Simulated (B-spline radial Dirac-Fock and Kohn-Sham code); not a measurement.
## Form factor and incoherent scattering function of Db⁶²⁺

System: the Db⁶²⁺ ion, [Kr] 4d7 (predicted ground configuration).

Input file task.json (cfg lists n, l and occupation; rrms is the nuclear radius in fm):

```json
{"items": [{
  "Z": 105,
  "q": 62,
  "cfg": [[1, 0, 2], [2, 0, 2], [2, 1, 6], [3, 0, 2], [3, 1, 6], [3, 2, 10], [4, 0, 2], [4, 1, 6], [4, 2, 7]],
  "A": 268,
  "rrms": 5.9599,
  "do": ["scatter"],
  "s": [0.0, 0.05, 0.1, 0.15, 0.2, 0.25, 0.3, 0.35, 0.4, 0.45, 0.5, 0.6, 0.7, 0.8, 0.9, 1.0, 1.1, 1.2, 1.4, 1.6, 1.8, 2.0, 2.5, 3.0, 3.5, 4.0, 5.0, 6.0],
  "pz": [0, 0.1, 0.2, 0.3, 0.4, 0.5, 0.6, 0.8, 1.0, 1.2, 1.4, 1.6, 1.8, 2.0, 2.5, 3.0, 4.0, 5.0, 7.0, 10.0, 15.0, 20.0, 30.0, 40.0, 60.0, 100.0],
  "hv_scatter": [1000, 2000, 5000, 10000, 30000, 200000, 500000, 1000000]
}]}
```

Command: `python xray_run.py task.json out`

These are calculated numbers from a radial finite-basis atomic code; the model is configuration-average Dirac-Fock orbitals. f₀ is the Fourier transform of the spherical electron density, S the Waller-Hartree incoherent function, and s = sin θ/λ. The electron scattering factor follows from the Mott-Bethe formula f_e = 0.023934 Å⁻¹·(Z − f₀)/s².

```
s (Å⁻¹)      f₀       S  f_e (Å)
      0  43.000   0.000        –
   0.05  42.974   0.023  593.817
    0.1  42.894   0.091  148.644
   0.15  42.763   0.204   66.204
    0.2  42.579   0.360   37.349
   0.25  42.346   0.558   23.993
    0.3  42.063   0.797   16.737
   0.35  41.733   1.073   12.361
    0.4  41.357   1.385    9.520
   0.45  40.938   1.730    7.572
    0.5  40.478   2.105    6.177
    0.6  39.445   2.932    4.358
    0.7  38.281   3.842    3.259
    0.8  37.009   4.810    2.543
    0.9  35.655   5.814    2.049
      1  34.244   6.835    1.693
    1.1  32.801   7.856    1.428
    1.2  31.348   8.866    1.224
    1.4  28.496  10.819    0.934
    1.6  25.823  12.664    0.740
    1.8  23.419  14.396    0.603
      2  21.327  16.025    0.501
    2.5  17.405  19.670    0.335
      3  14.839  22.681    0.240
    3.5  12.922  25.086    0.180
      4  11.249  27.037    0.140
      5   8.389  30.133    0.092
      6   6.455  32.554    0.066
```

f₀ starts at the number of electrons, 43, and has fallen to half at s ≈ 1.98 Å⁻¹. The sum of ⟨r²⟩ over the electrons is 1.438 bohr². For an ion f_e diverges as s goes to zero, because of the net charge.
